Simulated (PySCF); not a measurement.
Species: Ru(PH3)2(CO)3, C3H6O3P2Ru (singlet state).
Geometry (PBE0-D3(BJ)/def2-SVP, Å), atoms numbered from 1 in this order:
```xyz
15
C3H6O3P2Ru angstrom
Ru    -0.008   -0.007    0.002
P     -0.023    0.017    2.315
H      0.696    1.029    3.003
H      0.484   -1.103    3.024
H     -1.258    0.147    3.003
P      0.008   -0.031   -2.311
H      0.668   -1.089   -2.989
H      0.601    1.052   -3.010
H     -1.222   -0.078   -3.017
C      1.905    0.000    0.015
O      3.058    0.006    0.023
C     -0.952    1.659   -0.021
O     -1.509    2.668   -0.031
C     -0.957   -1.671    0.015
O     -1.524   -2.674    0.023
```

Computed with PBE0-D3(BJ)/def2-SVP geometry optimisation, gas phase, def2 core potentials past Kr (PySCF 2.14.0).

**Question.** Which atoms are bound to Ru1, and at what distances?

**Answer.** 5 atoms: C10 1.913 Å, C12 1.915 Å, C14 1.915 Å, P2 2.313 Å, P6 2.313 Å. The nearest atom not counted as bound is O11, at 3.07 Å (others tie with it).

**Question.** List the angles at Ru1.

**Answer.** 
```
      angle  degrees  distance of the outer atoms (Å)
  P2–Ru1–P6    180.0                             4.63
C12–Ru1–C14    120.8                             3.33
C10–Ru1–C14    119.9                             3.31
C10–Ru1–C12    119.3                             3.30
 P6–Ru1–C14     90.1                             3.00
 P6–Ru1–C12     90.0                             3.00
 P6–Ru1–C10     90.0                             3.00
 P2–Ru1–C10     90.0                             3.00
 P2–Ru1–C12     90.0                             3.00
 P2–Ru1–C14     89.9                             3.00
```

**Question.** What is the shape at Ru1?

**Answer.** Trigonal bipyramidal: τ5 = (β − α)/60° = 0.99 from the two widest angles, 180.0° and 120.8° (0 for a square pyramid, 1 for a trigonal bipyramid).

**Question.** What are the other bond lengths?

**Answer.** C10–O11, C12–O13, C14–O15 1.153 Å. (A selection.)

**Question.** Give some angles away from the centre.

**Answer.** Ru1–C10–O11 179.9°.

Point group: near D3h, missed by 0.23 Å at most; the miss may be what the optimiser left on a soft mode (D3 holds within 0.08 Å). Charge 0, singlet. No frequency check.

The run took 3.7 min of wall time on one thread of an Arm Neoverse V1, no GPU, shared host, and the process peaked at 0.84 GiB of memory. These figures are those of the optimisation.
